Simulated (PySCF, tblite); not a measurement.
Isomers of C6H13P, one GFN2-xTB conformer each. Single-point energies are computed at PBE0/pcSseg-1 (PySCF, gas phase, no added dispersion term), electronic only.

| SMILES | GFN2-xTB relative energy (kcal/mol) |
| --- | --- |
| C=CP(C)CCC | 34.1 |
| CC(C)PC1CC1 | 27.6 |
| PC1CCCCC1 | 0.0 |

Conformers: `[CH2:1]=[CH:2][P:3]([CH3:4])[CH2:5][CH2:6][CH3:7]` with C1–C2–P3–C4 -131°, C2–P3–C5–C6 -76°, P3–C5–C6–C7 -179°; `[CH3:1][CH:2]([CH3:3])[PH:4][CH:5]1[CH2:6][CH2:7]1` with C1–C2–P4–C5 -163°, C2–P4–C5–C6 -103°; `[PH2:1][CH:2]1[CH2:3][CH2:4][CH2:5][CH2:6][CH2:7]1` with H–P1–C2–C3 -166° and -73°, P1–C2–C3–C4 -178°, C2–C3–C4–C5 58°, C3–C4–C5–C6 -57°, C4–C5–C6–C7 57°.

What does PBE0/pcSseg-1 give for the same structures?

```tsv
SMILES	PBE0/pcSseg-1 E (Eh)	PBE0/pcSseg-1 (kcal/mol)	GFN2-xTB (kcal/mol)	point group
PC1CCCCC1	-577.35377	0.0	0.0	Cs
C=CP(C)CCC	-577.32594	17.5	34.1	C1
CC(C)PC1CC1	-577.31800	22.4	27.6	C1
```

Both levels put the same isomer lowest; measured from each level's own lowest isomer, the values differ by up to 16.6 kcal/mol (C=CP(C)CCC: 34.1 against 17.5). As drawn, the highest has a three-membered ring, which the lowest lacks.

Which frontier levels, dipoles and rotational constants go with these structures?

| SMILES | HOMO (eV, PBE0/pcSseg-1) | LUMO (eV) | dipole (D) | A, B, C (MHz) |
| --- | --- | --- | --- | --- |
| PC1CCCCC1 | -7.15 | 0.69 | 1.44 | 4216, 1378, 1119 |
| C=CP(C)CCC | -6.65 | -0.15 | 1.11 | 2858, 1293, 990.3 |
| CC(C)PC1CC1 | -6.88 | 0.87 | 1.31 | 4449, 1237, 1057 |

What happens when harmonic zero-point energies from GFN2-xTB frequencies are added?

```csv
SMILES,ZPE (kcal/mol),electronic (kcal/mol),with ZPE (kcal/mol)
PC1CCCCC1,110.0,0.0,0.0
C=CP(C)CCC,107.7,17.5,15.2
CC(C)PC1CC1,108.3,22.4,20.7
```

The zero-point energies span 2.3 kcal/mol. The order is unchanged.

Wall-clock times with 20 atoms in the input, where recorded: PBE0/pcSseg-1 NMR shielding in PySCF (3 runs), 24 to 38 s each. They ran on one thread of Arm Neoverse V1 or Arm Neoverse V2 (where recorded). Some hosts were shared, so the times are rough.
